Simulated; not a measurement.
Species: C$_{3}$H$_{4}$O, SMILES `[CH2]C([CH2])=O` (charge 0, multiplicity 3).

Q: Give a relaxed geometry from B3LYP-D3(BJ)/def2-TZVP.

A: This is not unique; one that fits is the end point of this relaxation (other conformers can exist; outside a Z-matrix the atoms follow the SMILES, hydrogens last).
Bonded distances (Å): C1–C2 1.432, C1–H5 1.080, C1–H6 1.081, C2–C3 1.432, C2–O4 1.265, C3–H7 1.081, C3–H8 1.080. Bond angles (°): C2–C1–H5 118.5, C2–C1–H6 122.0, H5–C1–H6 119.5, C1–C2–C3 121.8, C1–C2–O4 119.1, C3–C2–O4 119.1, C2–C3–H7 122.0, C2–C3–H8 118.5, H7–C3–H8 119.5.
